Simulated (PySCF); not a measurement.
# Rn⁺ (radon, charge +1) across methods

[Xe] 4f14 5d10 6s2 6p5, 2P determinant. All numbers are calculated (PySCF 2.14, scalar relativity through the core potential, in aug-cc-pwCVTZ-PP with ECP60MDF (8s7p6d4f1g, 96 functions)).

```
   method  E (hartree)  mean ε 6s β (eV)  mean ε 6p α (eV)  mean ε 6p β (eV)  Σ⟨r²⟩ (bohr²)   ⟨S²⟩
   r2SCAN    -288.3914           -30.707           -16.759           -15.922          58.38  0.755
     BLYP    -288.2368           -30.121           -16.104           -15.466          58.77  0.752
     PBE0    -288.2794           -32.115           -17.647           -16.858          58.41  0.753
      LDA    -287.9310           -30.653           -16.469           -15.807          58.55  0.751
BHandHLYP    -288.1776           -33.807           -18.738           -17.946          58.63  0.753
    TPSSh    -288.1875           -31.066           -16.939           -16.189          58.45  0.753
      PBE    -288.2862           -30.258           -16.324           -15.611          58.53  0.753
    B97-3    -288.3179           -32.166           -17.629           -16.850          58.36  0.753
      UHF   -287.14809           -36.409           -20.661           -19.580          58.88  0.759
```

Energies and moments cover only the electrons outside the core potential. Spin-orbit coupling, absent here, splits the open shell strongly.
